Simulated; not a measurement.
Born–Oppenheimer molecular dynamics of BrFGeH$_{4}$ (7 atoms, charge 0, multiplicity 1). It starts at the highest image of a converged band, a first-order saddle point between two minima.

The calculation used RKS PBE-D4/def2-SVP.

- ensemble: NVE (velocity Verlet)
- time step: 0.5 fs
- steps asked: 200
- starting velocities drawn for: 300 K
- seed: 11907

First frame:

```xyz
7
Properties=species:S:1:pos:R:3
Ge -0.174 0.073 -0.063
H 0.068 -0.641 1.559
H 1.304 0.549 -0.018
F -0.882 1.437 -0.922
H -0.580 -1.234 -0.768
Br -2.442 0.318 1.568
H -0.875 -0.383 1.794
```

Problem. What does the run give?

Solution. The run went to its last step.

```
steps done                                               : 200
time covered                                             : 100 fs
mean temperature over the second half                    : 1926 K
spread of the potential energy over the second half      : 10.1 meV per atom
mean potential energy of the second half above the start : -150.2 meV per atom
```

The conserved energy stayed within 0.12 meV per atom of its start (net change 0.059 meV per atom), so the integration is sound. The kinetic energy rose, since the run started high on the potential surface and went downhill. It ends in pieces (BrH + FGeH3), so much of that is their flight and rotation, not heat. A run of 0.1 ps of so small a system gives no equilibrium averages. The orbitals stay closed-shell, which can raise the energy where a bond breaks towards radicals; this wasn't checked here.

Problem. What happens to the structure?

Solution. Between its relaxed ends the band would form Ge1–Br6, H2–H7 and break Ge1–H2, Br6–H7. These pairs go: Ge1–Br6 2.80 → 3.76 Å, H2–H7 1.01 → 6.29 Å, Ge1–H2 1.79 → 1.58 Å, Br6–H7 1.73 → 1.52 Å. In the last frame they stand as before the step (other bonds may differ from the relaxed reactants and products). It ends as BrH + FGeH3. Pairs count as bonded within 1.25 times the sum of covalent radii (0.12 Å more for H–H). Another seed would give other details.

Problem. How do temperature and energy run in time?

Solution. 
```tsv
time (fs)	T (K)	potential energy less start (eV)	conserved less start (meV/atom)
0	300	0.000	0.00
8	106	0.125	0.03
16	138	0.105	0.03
24	273	0.018	0.01
32	391	-0.058	0.03
40	755	-0.294	0.07
48	1407	-0.715	0.04
56	1941	-1.061	-0.04
64	1960	-1.073	-0.05
72	1921	-1.048	0.01
80	2137	-1.187	0.03
88	1843	-0.997	0.07
96	1881	-1.022	-0.02
```

Run time: 2.4 min on 2 threads of Intel(R) Xeon(R) 6975P-C (Granite Rapids) (shared host), peak memory 0.2 GiB.
